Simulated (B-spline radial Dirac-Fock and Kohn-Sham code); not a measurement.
**Magnetic form factor of the 5f shell of Lr⁷⁺**

System: Lr⁷⁺, configuration [Rn] 5f10.

Level of theory: Dirac-Fock densities; a radial B-spline solver. ⟨j_K⟩ is the integral of the 5f radial density with the spherical Bessel function j_K(4πsr), s = sin θ/λ.

Hund's rules give S = 2, L = 6, J = 8 for 5f10, so g = 1.250, and the dipole approximation is F = ⟨j0⟩ + C₂⟨j2⟩ with C₂ = (2 − g)/g = 0.600.

| s (Å⁻¹) | ⟨j0⟩ | ⟨j2⟩ | ⟨j4⟩ | ⟨j6⟩ | F (dipole) |
| --- | --- | --- | --- | --- | --- |
| 0 | 1.0000 | 0.0000 | 0.0000 | 0.0000 | 1.0000 |
| 0.07 | 0.9680 | 0.0127 | 0.0001 | 0.0000 | 0.9756 |
| 0.09 | 0.9477 | 0.0207 | 0.0002 | 0.0000 | 0.9601 |
| 0.11 | 0.9229 | 0.0303 | 0.0004 | 0.0000 | 0.9411 |
| 0.14 | 0.8781 | 0.0474 | 0.0010 | 0.0000 | 0.9065 |
| 0.18 | 0.8065 | 0.0738 | 0.0025 | 0.0001 | 0.8509 |
| 0.22 | 0.7252 | 0.1025 | 0.0053 | 0.0002 | 0.7867 |
| 0.27 | 0.6158 | 0.1382 | 0.0107 | 0.0006 | 0.6987 |
| 0.34 | 0.4614 | 0.1818 | 0.0225 | 0.0018 | 0.5705 |
| 0.42 | 0.3018 | 0.2150 | 0.0409 | 0.0050 | 0.4308 |
| 0.52 | 0.1472 | 0.2266 | 0.0674 | 0.0122 | 0.2831 |
| 0.65 | 0.0276 | 0.2007 | 0.0978 | 0.0265 | 0.1480 |
| 0.8 | -0.0218 | 0.1420 | 0.1161 | 0.0460 | 0.0634 |
| 1 | -0.0138 | 0.0649 | 0.1101 | 0.0666 | 0.0252 |
| 1.24 | 0.0178 | 0.0107 | 0.0768 | 0.0738 | 0.0243 |
| 1.53 | 0.0340 | -0.0053 | 0.0345 | 0.0611 | 0.0309 |

Radial moments of the shell: ⟨r²⟩ = 0.9005, ⟨r⁴⟩ = 1.364, ⟨r⁶⟩ = 3.246 in powers of bohr.

Values without a named source are computed, but for edge energies of neutral atoms, which are taken from tables.
